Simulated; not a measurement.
Pr III, configuration [Xe] 4f1 5f2 (not the ground configuration).

Calculated with a radial shooting solver on a logarithmic mesh with Libxc functionals: Dirac Kohn-Sham, exchange-only LDA, spin-unpolarised, spherical densities, finite nucleus; open shells are shared between the two j in proportion to 2j + 1; Fermi nuclear charge, rms radius 4.8919 fm.

Energy parts (hartree):
total: -9227.8206
kinetic: 9927.0325
electron-nucleus: -22458.1719
Hartree: 3506.0001
exchange: -202.6813

Orbitals (lengths in bohr, moments of r in powers of bohr; <r^-3> diverges for s and p1/2; r(max) is where P^2 peaks):
| orbital | occ. | eigenvalue (hartree) | r(max) | <r^-3> | <r> | <r^2> |
|---|---|---|---|---|---|---|
| 1s1/2 | 2 | -1534.875 | 0.01543 | - | 0.02411 | 0.0007908 |
| 2s1/2 | 2 | -247.9816 | 0.08749 | - | 0.1027 | 0.01249 |
| 2p1/2 | 2 | -234.5465 | 0.06652 | - | 0.08609 | 0.009140 |
| 2p3/2 | 4 | -216.8523 | 0.07188 | 7502 | 0.09240 | 0.01040 |
| 3s1/2 | 2 | -54.59869 | 0.2496 | - | 0.2724 | 0.08492 |
| 3p1/2 | 2 | -48.87013 | 0.2363 | - | 0.2620 | 0.07981 |
| 3p3/2 | 4 | -45.36829 | 0.2479 | 1526 | 0.2744 | 0.08727 |
| 3d3/2 | 4 | -35.32696 | 0.1986 | 251.5 | 0.2455 | 0.07109 |
| 3d5/2 | 6 | -34.57195 | 0.2019 | 227.9 | 0.2493 | 0.07320 |
| 4s1/2 | 2 | -11.91083 | 0.5784 | - | 0.6202 | 0.4343 |
| 4p1/2 | 2 | -9.76076 | 0.5863 | - | 0.6368 | 0.4614 |
| 4p3/2 | 4 | -8.99068 | 0.6110 | 336.5 | 0.6643 | 0.5018 |
| 4d3/2 | 4 | -5.44434 | 0.6278 | 46.56 | 0.7122 | 0.5877 |
| 4d5/2 | 6 | -5.30731 | 0.6359 | 41.78 | 0.7218 | 0.6034 |
| 4f5/2 | 0.428571 | -1.26265 | 0.6592 | 5.570 | 0.9350 | 1.094 |
| 4f7/2 | 0.571429 | -1.24616 | 0.6634 | 5.429 | 0.9421 | 1.111 |
| 5s1/2 | 2 | -2.45110 | 1.312 | - | 1.432 | 2.298 |
| 5p1/2 | 2 | -1.82520 | 1.419 | - | 1.576 | 2.796 |
| 5p3/2 | 4 | -1.69672 | 1.481 | 56.00 | 1.646 | 3.049 |
| 5f5/2 | 0.857143 | -0.24743 | 4.169 | 0.1906 | 4.803 | 26.36 |
| 5f7/2 | 1.14286 | -0.24689 | 4.185 | 0.1884 | 4.817 | 26.51 |

The highest occupied level is 5f7/2 at -6.718 eV. Summed over all electrons, <r^2> = 87.63 bohr^2, which gives a Langevin (diamagnetic) susceptibility term of -69.4 x 10^-6 cm^3/mol.

Run time: the calculation behind this took 0.16 s of wall time on one thread (processor not recorded).
